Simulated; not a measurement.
Reactions of `P[SeH]`.

Gas-phase electronic energies from the program, PBE0-D4/def2-TZVP geometries. CBS: MP2 limit from def2 TZ/QZ plus the TZ coupled-cluster correction, frozen cores. This one scheme is used for every species. def2 core potentials past Kr. For Ga, Se, Sn, Zr outer-core shells are correlated without core-valence functions, which leaves a few kJ/mol of doubt a bond. Scalar relativity is left out up to krypton. Each species was taken in one conformer, which may not be the lowest. Close contacts that the SMILES don't draw, and that count in the energies: H···Zr 2.72 Å in `C[Se][Zr]([F])([F])[Cl]`.

Order these by ΔE at CCSD(T)/CBS, lowest first. (An estimate is asked.)
A. `P[SeH]` + `C[Se][Zr]([F])([F])[Cl]` → `[F][Zr]([F])([Cl])[SeH]` + `C[Se]P`
B. `P[SeH]` + `[PH2][GaH2]` → `P[PH][GaH2]` + H₂Se
C. `P[SeH]` + `[SiH3][SnH2][SH]` → `[PH2][SnH2][SH]` + `[SiH3][SeH]`
D. `P[SeH]` + `[F][AlH][F]` → `[F][Al]([F])[SeH]` + PH₃
E. `P[SeH]` + `CNC(N)=S` → `NC(=S)[SeH]` + `CNP`
F. `P[SeH]` + `NB[SiH2]Cl` → `P[SiH2]Cl` + `NB[SeH]`
G. `P[SeH]` + `OC1CC1` → `OC1([SeH])CC1` + PH₃

D (-99.4 kJ/mol), F (-81.6 kJ/mol), C (-55.1 kJ/mol), A (-4.7 kJ/mol), B (+10.6 kJ/mol), G (+47.3 kJ/mol), E (+83.1 kJ/mol).

Largest T1 diagnostic: 0.016, for `[F][Zr]([F])([Cl])[SeH]`.

Wall times of runs on species here: PBE0-D4/def2-TZVP vibrational analysis (19 runs), 4.5 s to 5.4 min each. They ran on 2 to 4 threads of various AMD EPYC, Arm Neoverse and Intel Xeon processors (where recorded), plus one NVIDIA H100 GPU for one of the runs. Some shared hosts and GPUs; development build.
